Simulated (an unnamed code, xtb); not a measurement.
One start relaxed at several levels (xtb for GFN2-xTB, else the unnamed code in def2-TZVP with def2 ECPs; the unnamed code runs restricted): HfCl4 (intended: SMILES [Cl][Hf]([Cl])([Cl])[Cl]), every atom displaced at random, sigma 0.40 A.

```xyz
5

Hf    -0.4364     0.4923    -0.1028
Cl     0.3186    -0.0049    -1.8719
Cl     0.3281     1.8651     0.7962
Cl    -2.0040    -1.3841     0.3227
Cl     1.7938    -0.9683     0.8556
```
Charge 0, spin multiplicity 1.

Bonds are judged by distance (1.2 times the sum of covalent radii, 1.32 for bridging hydrogen, 1.5 where pieces are held stiffly; atoms across a flat four-ring of two O, N, S or halogen bridges, and doubly bridged s-block atoms, are not joined).

```json
[
 {"level": "GFN2-xTB", "first stationary point": "minimum", "lowering from it (kcal/mol)": "0.0", "final structure": "same bonds", "point group": "Td", "Cl–Hf bonds (Å)": "2.244", "lowest mode (cm⁻¹)": "46", "rough cost (core-s, shared machine)": "-"},
 {"level": "PBE", "first stationary point": "minimum", "lowering from it (kcal/mol)": "0.0", "final structure": "same bonds", "point group": "Td", "Cl–Hf bonds (Å)": "2.331", "lowest mode (cm⁻¹)": "98", "rough cost (core-s, shared machine)": "200"},
 {"level": "B3LYP (VWN5)", "first stationary point": "minimum", "lowering from it (kcal/mol)": "0.0", "final structure": "same bonds", "point group": "Td", "Cl–Hf bonds (Å)": "2.337", "lowest mode (cm⁻¹)": "100", "rough cost (core-s, shared machine)": "400"}
]
```

Spin–orbit coupling is left out, which matters for heavy atoms.
